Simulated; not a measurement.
Polarisabilities and homonuclear dispersion coefficients (atomic units). Method: scalar-relativistic Kohn-Sham, LDA (Slater exchange, VWN5 correlation), spin-polarised, spherical densities, finite nucleus; open shells are filled with parallel spins first (spin-orbit coupling, left out, can overturn this in heavy ions); Fermi nuclear charge, rms radius of each element as measured or else 0.836 A^(1/3) + 0.57 fm; computed with a radial shooting solver on a logarithmic mesh with Libxc functionals. Response by self-consistent Sternheimer equations with the Hartree and adiabatic LDA kernel, the relativistic mass of each level held fixed and spin-orbit coupling left out. For heavy and open-shell atoms this level of theory can miss by tens of per cent. "Uncoupled" leaves out the induced potential. Quadrupole and octupole values are given only where no p, d or f shell is open.

species      configuration  alpha1 (bohr^3)  alpha1, uncoupled     C6  recommended alpha1
As+      [Ar] 3d10 4s2 4p2            16.42              25.26  99.30                   -
Pa        [Rn] 5f2 6d1 7s2            153.6              379.9   2625          154 +/- 20
Tc            [Kr] 4d5 5s2            75.86              147.5  851.6           79 +/- 10
Gd        [Xe] 4f7 5d1 6s2            140.0              275.7   2109          158 +/- 20
Lr       [Rn] 5f14 7s2 7p1            169.0              159.5   2515          320 +/- 20

Recommended values: Schwerdtfeger and Nagle, table of static dipole polarisabilities (2023 update), measured or computed.

Time and hardware: 5 timed runs behind this took 1.5 to 5.7 s of wall time each (median 3.2 s), on one thread (processor not recorded).
